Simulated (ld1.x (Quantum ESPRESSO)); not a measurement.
**C (Z = 6) PAW: all-electron and pseudo phase curves**

C (Z = 6), PAW, made with ld1.x (Quantum ESPRESSO) 7.5 (LDA (PZ), scalar-relativistic). Core [He], reference 2s1.75 2p2.25. Waves: 2s (bound): rcut 0.65, rcutus 0.85 bohr; 2s channel at 2.5 Ry: rcut 0.65, rcutus 0.85 bohr; 2p (bound): rcut 2.30, rcutus 2.75 bohr; 2p channel at 0.9 Ry: rcut 2.30, rcutus 2.75 bohr. Local part: all-electron potential smoothed inside 2.10 bohr (lloc = -1). Core correction: a·sin(br)/r model core, default radius (ld1.x builds one for every PAW set, though the input has nlcc=.false.). Augmentation charge: GAUSS, radius 0.50 bohr.

The phase is arctan(r·u′/u) with u = r·R(r), unwrapped; energies in Ry, scanned from -3 to 5 Ry. A pole is an energy at which the radial function vanishes at the test radius. The pseudo phase is shifted by a multiple of π to meet the all-electron one at the reference energy, and phase errors are pseudo minus all-electron; the curves can meet again beyond the range given. Levels narrower than the energy grid can be missing from the lists of poles.

**Question.** For each channel, where are the poles, and over which energies does the pseudopotential scatter like the atom?

**Answer.**

```
channel  radius (bohr)  reference energy (Ry)  poles, all-electron  poles, pseudo  unbroken range about the reference energy with phases within 0.05 rad  phase error 1 Ry above the reference energy (rad)
      s           3.01                  -1.01          -0.85, 3.20    -0.85, 3.20                                                        the whole range                                             +0.000
      p           3.01                  -0.41          -0.18, 3.22    -0.18, 2.99                                                              below 3.6                                             -0.001
```

Phases in the s channel:

```json
{"E (Ry)": "-3.00", "all-electron": "1.360", "pseudo": "1.360"}
{"E (Ry)": "-2.52", "all-electron": "1.333", "pseudo": "1.333"}
{"E (Ry)": "-2.04", "all-electron": "1.288", "pseudo": "1.288"}
{"E (Ry)": "-1.56", "all-electron": "1.181", "pseudo": "1.181"}
{"E (Ry)": "-1.08", "all-electron": "-0.657", "pseudo": "-0.657"}
{"E (Ry)": "-0.60", "all-electron": "-1.730", "pseudo": "-1.730"}
{"E (Ry)": "-0.12", "all-electron": "-1.884", "pseudo": "-1.884"}
{"E (Ry)": "0.36", "all-electron": "-2.093", "pseudo": "-2.093"}
{"E (Ry)": "0.84", "all-electron": "-2.718", "pseudo": "-2.717"}
{"E (Ry)": "1.32", "all-electron": "-3.978", "pseudo": "-3.978"}
{"E (Ry)": "1.80", "all-electron": "-4.423", "pseudo": "-4.423"}
{"E (Ry)": "2.28", "all-electron": "-4.578", "pseudo": "-4.578"}
{"E (Ry)": "2.76", "all-electron": "-4.661", "pseudo": "-4.661"}
{"E (Ry)": "3.24", "all-electron": "-4.717", "pseudo": "-4.717"}
{"E (Ry)": "3.72", "all-electron": "-4.764", "pseudo": "-4.764"}
{"E (Ry)": "4.20", "all-electron": "-4.812", "pseudo": "-4.812"}
{"E (Ry)": "4.68", "all-electron": "-4.872", "pseudo": "-4.872"}
```

Run time: the calculation behind this needed 2.4 s of wall time on one thread (processor not recorded).
